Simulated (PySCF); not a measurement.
Intended: C4H6ClN2Pd, doublet, geometry from GFN2-xTB (such geometries of metal compounds can be far from the true shape) (the multiplicity is a formal guess) (all electrons, no relativity), MN15/3-21G (PySCF).

The PySCF input:
```python
from pyscf import gto, scf, dft

mol = gto.M(
    atom='''
Pd    0.53547728   -0.23095976   -0.05688024
Cl    1.31327158    0.47627670   -1.99283747
C    -0.79265635   -1.88015951    3.93483482
C    -0.23803901   -1.42946845    2.69405779
N     0.22418556   -1.07640922    1.69977923
H    -0.54338503   -1.17338198    4.72615221
H    -0.38775873   -2.86017522    4.18716045
H    -1.87647185   -1.95056369    3.84457694
C    -2.10723888    2.30065959   -2.17008040
C    -1.72057591    1.47720959   -1.06522501
N    -1.42406764    0.81631576   -0.16674902
H    -1.29407186    2.31331104   -2.89654909
H    -2.30131624    3.31497194   -1.82361887
H    -3.00433245    1.89448944   -2.63572839
''',
    basis='3-21g',
    spin=1,
    verbose=4,
)

mf = dft.UKS(mol)
mf.functional = 'mn15'
mf.kernel()
mf.analyze()
```

It wrote (shortened):

```
PySCF version 2.14.0

[INPUT] verbose = 4
[INPUT] num. atoms = 14
[INPUT] num. electrons = 107
[INPUT] charge = 0
[INPUT] spin (= nelec alpha-beta = 2S) = 1
[INPUT] symmetry False subgroup None
[INPUT] Mole.unit = angstrom
[INPUT] Symbol           X                Y                Z      unit          X                Y                Z       unit  Magmom
[...]
nuclear repulsion = 804.723614998657
number of shells = 63
number of NR pGTOs = 216
number of NR cGTOs = 115
basis = 3-21g
ecp = {}

******** <class 'pyscf.dft.uks.UKS'> ********
method = UKS
initial guess = minao
damping factor = 0
level_shift factor = 0
DIIS = <class 'pyscf.scf.diis.CDIIS'>
diis_start_cycle = 1
diis_space = 8
diis_damp = 0
SCF conv_tol = 1e-09
SCF conv_tol_grad = None
SCF max_cycles = 50
direct_scf = True
direct_scf_tol = 1e-13
number electrons alpha = 54  beta = 53
XC library pyscf.dft.libxc version 7.1.2
    S. Lehtola, C. Steigemann, M. J. T. Oliveira, and M. A. L. Marques,  SoftwareX 7, 1–5 (2018)
XC functionals = LDA,VWN
    P. A. M. Dirac,  Math. Proc. Cambridge Philos. Soc. 26, 376 (1930)
    F. Bloch,  Z. Phys. 57, 545 (1929)
    S. H. Vosko, L. Wilk, and M. Nusair,  Can. J. Phys. 58, 1200 (1980)
radial grids:
    Treutler-Ahlrichs [JCP 102, 346 (1995); DOI:10.1063/1.469408] (M4) radial grids

becke partition: Becke, JCP 88, 2547 (1988); DOI:10.1063/1.454033
pruning grids: <function nwchem_prune>
grids dens level: 3
symmetrized grids: False
atomic radii adjust function: <function treutler_atomic_radii_adjust>
small_rho_cutoff = 0
<class 'pyscf.dft.uks.UKS'> does not have attributes  functional
Set gradient conv threshold to 3.16228e-05
tot grids = 184184
init E= -5622.40374914212

cycle= 1 E= -5630.41843569514  delta_E= -8.01  |g|= 0.752  |ddm|= 2.98
cycle= 2 E= -5629.21780308299  delta_E=  1.2  |g|=  1.7  |ddm|= 2.46
cycle= 3 E= -5630.64581590688  delta_E= -1.43  |g|= 0.271  |ddm|= 1.94
cycle= 4 E= -5630.64282480569  delta_E= 0.00299  |g|= 0.307  |ddm|= 0.574
cycle= 5 E= -5630.68091576855  delta_E= -0.0381  |g|= 0.124  |ddm|= 0.295
cycle= 6 E= -5630.68881222027  delta_E= -0.0079  |g|= 0.0237  |ddm|= 0.149
cycle= 7 E= -5630.68894176986  delta_E= -0.00013  |g|= 0.0175  |ddm|= 0.0321
cycle= 8 E= -5630.6890498527  delta_E= -0.000108  |g|= 0.00733  |ddm|= 0.0177
cycle= 9 E= -5630.68907618263  delta_E= -2.63e-05  |g|= 0.000887  |ddm|= 0.00807
cycle= 10 E= -5630.68907665862  delta_E= -4.76e-07  |g|= 0.000381  |ddm|= 0.00185
[...]
converged SCF energy = -5630.68907674637  <S^2> = 0.75088169  2S+1 = 2.0008815
Total Energy =                       -5630.689076746374667
[...]
spin_pop of  9 C 1s       -0.00000
spin_pop of  9 C 2s        0.00278
spin_pop of  9 C 3s        0.00016
spin_pop of  9 C 2px       0.02761
spin_pop of  9 C 2py      -0.00145
spin_pop of  9 C 2pz       0.01242
spin_pop of  9 C 3px      -0.00004
spin_pop of  9 C 3py      -0.00004
spin_pop of  9 C 3pz      -0.00002
spin_pop of  10 N 1s       -0.00000
spin_pop of  10 N 2s        0.02486
spin_pop of  10 N 3s       -0.00009
spin_pop of  10 N 2px      -0.00155
spin_pop of  10 N 2py       0.00804
spin_pop of  10 N 2pz       0.01280
spin_pop of  10 N 3px       0.00065
spin_pop of  10 N 3py       0.00022
spin_pop of  10 N 3pz       0.00000
spin_pop of  11 H 1s        0.00582
spin_pop of  11 H 2s        0.00013
spin_pop of  12 H 1s        0.00001
spin_pop of  12 H 2s        0.00001
spin_pop of  13 H 1s       -0.00001
spin_pop of  13 H 2s        0.00001
 ** Mulliken Spin Density (per atom)  **
spin density of  0 Pd =      0.65291
spin density of  1 Cl =      0.19822
spin density of  2 C =      0.00074
spin density of  3 C =     -0.00059
spin density of  4 N =      0.05739
spin density of  5 H =     -0.00065
spin density of  6 H =     -0.00000
spin density of  7 H =      0.00034
spin density of  8 C =     -0.00066
spin density of  9 C =      0.04142
spin density of  10 N =      0.04493
spin density of  11 H =      0.00595
spin density of  12 H =      0.00002
spin density of  13 H =     -0.00001
 ** Mulliken pop alpha/beta on meta-lowdin orthogonal AOs **
 ** Mulliken pop       alpha | beta **
In total            54.00000 | 53.00000
 ** Mulliken atomic charges   ( Nelec_alpha | Nelec_beta ) **
charge of  0Pd =      0.72533  (    22.96379     22.31088 )
charge of  1Cl =     -0.68695  (     8.94259      8.74436 )
charge of  2C =     -0.35103  (     3.17589      3.17514 )
charge of  3C =      0.09949  (     2.94996      2.95055 )
charge of  4N =     -0.29251  (     3.67495      3.61756 )
charge of  5H =      0.16222  (     0.41857      0.41921 )
charge of  6H =      0.16184  (     0.41908      0.41908 )
charge of  7H =      0.16352  (     0.41841      0.41807 )
charge of  8C =     -0.35449  (     3.17692      3.17758 )
charge of  9C =      0.12757  (     2.95692      2.91551 )
charge of  10N =     -0.25666  (     3.65079      3.60587 )
charge of  11H =      0.17851  (     0.41372      0.40777 )
charge of  12H =      0.16155  (     0.41923      0.41921 )
charge of  13H =      0.16162  (     0.41919      0.41919 )
Dipole moment(X, Y, Z, Debye): -5.47423, -0.09290,  4.89552
```

**Question.** Diagnose this run.

**Answer.** The functional was set on a name that is no attribute, so the default LDA ran. The run ends without an error, but with the wrong result: -5630.68908 Eh against -5638.52785 Eh for the correct input (7.84 Eh). Signs: functional in use LDA,VWN in place of mn15. Mend: mf.xc.
```diff
 mf = dft.UKS(mol)
-mf.functional = 'mn15'
+mf.xc = 'mn15'
 mf.kernel()
```
